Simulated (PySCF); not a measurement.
The third ionisation energy along the noble gases

All values are computed (PySCF 2.14, energy differences of UHF-based or UKS calculations, no spin-orbit coupling). Values in eV. The last column holds reference values (NIST; (s) semi-empirical, (t) theoretical, else measured). Unmarked ones compare directly (S terms, centres of terms, or small fine structure); those marked * lie between the lowest fine-structure levels and include a spin-orbit shift.

| element | configurations | UHF | MP2 (valence) | SCS-MP2 (valence) | CCSD (valence) | CCSD(T) (valence) | reference |
| --- | --- | --- | --- | --- | --- | --- | --- |
| Ne (cc-pVTZ, non-relativistic) | [He] 2s2 2p4 → [He] 2s2 2p3 | 61.817 | 62.983 | 63.084 | 63.014 | 63.030 | 63.423 * |
| Ar (cc-pV(T+d)Z, non-relativistic) | [Ne] 3s2 3p4 → [Ne] 3s2 3p3 | 39.390 | 40.181 | 40.265 | 40.292 | 40.318 | 40.735 ± 0.012 (s) * |
| Rn (cc-pVTZ-PP with ECP60MDF, ECP) | [Xe] 4f14 5d10 6s2 6p4 → [Xe] 4f14 5d10 6s2 6p3 | 27.521 | 28.120 | 28.179 | 28.245 | 28.263 | 29.4 ± 1 (s) * |

For Rn a determinant mixes LS terms or the coupling is close to jj, so these rows are model values.

"Valence" correlates the outer s and p shells and, in groups 3 to 12 and the f block, the outer d or f shell, open or full, or the next shell where the ion has no valence electron left; the wider scheme adds the next inner shell.
